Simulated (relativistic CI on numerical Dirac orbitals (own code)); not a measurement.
## Hyperfine structure of Ac75+, mass number 227

Method of calculation: Dirac-Coulomb-Breit CI, KLI orbitals optimised for each configuration, model QED, unscaled Slater integrals (own radial code, finite nucleus).

Configurations in the expansion (outside the closed core [Ne]): 3s2 3p2, 3s2 3p 3d, 3s 3p3, 3s2 3d2, 3p4, 3s 3p2 3d, 3p2 3d2, 3s 3p 3d2, 3p3 3d, 3s2 3d 4s, 3s2 3d 4p, 3s2 3p 4s, 3s 3p 3d 4s, 3p3 4s, 3s2 3p 4p, 3s 3p 3d 4p. Levels of other configurations are missing.

Nuclear spin I = 3/2, μ = 1.1 μN, Q = 1.74 b (tables of Stone and Pyykkö). The electronic factors are computed for point nuclear moments, without core polarisation or the Bohr-Weisskopf and QED corrections.

```tsv
Level	E (eV)	A (GHz)	B (GHz)
3s2 3p2 3P_1	870.35	-602.7	772
3s2 3p2 1D_2	881.69	1220	1480
3s2 3p 3d 3F°_2	1148.18	1136	327
3s2 3p2 3P_2	1761.86	315.3	65.1
```

Levels with J = 0, under 50 % of one LS term, or S terms without an open s electron are left out. Small factors come from cancelling terms and can be off by tens of per cent or more.

At this charge energies of transitions that change n are usually good to better than 1 %, and those within a shell (Δn = 0) to a few per cent.

(1) Give the hyperfine levels of 3s2 3p2 3P_1 relative to its centre of gravity.

Results:

(1) With K = F(F + 1) − I(I + 1) − J(J + 1), E = AK/2 + B[¾K(K + 1) − I(I + 1)J(J + 1)]/[2I(2I − 1)J(2J − 1)]: F = 1/2: 2472, F = 3/2: -169.7, F = 5/2: -710.9 GHz.

LS names give the leading component of a level, which can be under half, so a name can repeat, a term be missing and a line seem to break the LS rules.

Time and hardware: the calculation behind this needed 0.49 s (wall time) on one thread (processor not recorded).
